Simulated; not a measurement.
Correlation energies of `[CH3][SnH][C]#N` radical by basis set

```xyz
8

C    -0.255    0.891   -0.975
Sn   -0.698   -0.119    0.867
C     1.134   -1.030    1.450
N     2.140   -1.462    1.815
H     0.517    1.638   -0.801
H    -1.154    1.369   -1.360
H     0.106    0.146   -1.686
H    -1.790   -1.434    0.690
```

The species carries charge 0 and has multiplicity 2. Correlated methods include outer-core shells of Sn, which these sets cover unevenly. Sn takes the def2 core potential. Geometry: relaxed with PBE0-D4/def2-TZVP. Frozen core, unrestricted reference.

```tsv
basis	HF (Eh)	MP2 corr.	CCSD corr.	(T)	CCSD(T) total
def2-SVP	-345.71862	-0.51564	?	-0.02090	?
def2-TZVPP	-345.88550	?	?	-0.03505	?
def2-QZVPP	?	-1.06254	–	–	–
```

Task: Fill in the withheld values. (An estimate is asked.)

Result: the program gave: def2-SVP CCSD corr.: -0.55016; def2-SVP CCSD(T) total: -346.28968; def2-TZVPP MP2 corr.: -0.81924; def2-TZVPP CCSD corr.: -0.83472; def2-TZVPP CCSD(T) total: -346.75527; def2-QZVPP HF (Eh): -345.89263.

Wall times of runs on this molecule (8 atoms): PBE0-D4/def2-SVP single point, 1.5 s; PBE0-D4/def2-QZVPP single point, 7.5 s; MP2/def2-QZVPP single point, 18 s; CCSD(T)/def2-TZVPP single point, 2.3 min. They ran on 4 threads of Intel Xeon at 2.8 GHz. The hosts were shared with other jobs. The program was a development build.
